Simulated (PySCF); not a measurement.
A survey of 15N NMR shifts

All values are calculated (PySCF 2.14): geometry from GFN2-xTB, shieldings: GIAO PBE0/pcSseg-1. No solvent, no relativistic terms, a single conformation, equivalent nuclei averaged.

Shieldings were converted by a linear fit to measured shifts: 15N (scatter 6.3 ppm rms vs CH3NO2, solution or neat liquid). A few per cent of atoms miss by over 2 rms, more outside the fitted compound classes.

Question: Give the 15N shifts of `C[C@H](C=O)O[SiH2]N(C)[SiH3]`, `CNC(C)(C)[SiH2]N[SiH2]F`, `CCOCC(=O)[Si@H](N)[SiH3]`, `C[Si@@H]([SiH3])COCC(N)=O`, `C[SiH2]NC(=O)[C@@H](C)O[SiH3]`.

Answer: 
```csv
compound,environment,δ (ppm)
C[C@H](C=O)O[SiH2]N(C)[SiH3],"nitrogen bonded to C, 2 Si",-377.9
[CH3:1][NH:2][C:3]([CH3:4])([CH3:5])[SiH2:6][NH:7][SiH2:8][F:9],N2: amine nitrogen,-332.8
[CH3:1][NH:2][C:3]([CH3:4])([CH3:5])[SiH2:6][NH:7][SiH2:8][F:9],"N7: nitrogen bonded to 2 Si, H",-373.9
CCOCC(=O)[Si@H](N)[SiH3],"nitrogen bonded to Si, 2 H",-388.2
C[Si@@H]([SiH3])COCC(N)=O,amide-type nitrogen,-291.4
C[SiH2]NC(=O)[C@@H](C)O[SiH3],amide-type nitrogen,-284.0
```

Timing: 5 timed runs behind this (PBE0/pcSseg-1 NMR shielding; inputs of 22 to 24 atoms) took 58 s to 1.8 min of wall time each (median 95 s), on one thread of Arm Neoverse N1 or Arm Neoverse V1. The hosts were shared with other jobs, which can slow a run.
